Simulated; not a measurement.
The numbers below are computed, except where a source is named.
Sg8+, 98 electrons, occupied as [Rn] 5f12 (the NIST ground configuration). Code: a radial shooting solver on a logarithmic mesh with Libxc functionals. Model: scalar-relativistic Kohn-Sham, r2SCAN, spin-polarised, spherical densities, finite nucleus; open shells are filled with parallel spins first (spin-orbit coupling, left out, can overturn this in heavy ions); meta-GGA in the generalised Kohn-Sham scheme; Fermi nuclear charge, rms radius 5.97 fm (estimated from 0.836 A^(1/3) + 0.57 fm).

Unscreened Slater integrals over Kohn-Sham orbitals (hartree). They are taken over the spin-up orbitals.

F0(5f,5f): 1.1085
F2(5f,5f): 0.56609
F4(5f,5f): 0.37687
F6(5f,5f): 0.27971
F0(5f,6p): 0.82799
F2(5f,6p): 0.34935
G2(5f,6p): 0.17925
G4(5f,6p): 0.14223
F0(5f,6s): 0.94502
G3(5f,6s): 0.25794
F0(6p,6p): 0.71721
F2(6p,6p): 0.39696
F0(6p,6s): 0.77475
G1(6p,6s): 0.47571
F0(6s,6s): 0.85896

Derived for the open shells (J is the average intra-shell exchange parameter used in DFT+U). 5f: F4/F2 = 0.666, F6/F2 = 0.494, J = (286 F2 + 195 F4 + 250 F6)/6435 = 0.04745 hartree.

Timing: the calculation behind this took 0.4 s on one thread (processor not recorded).
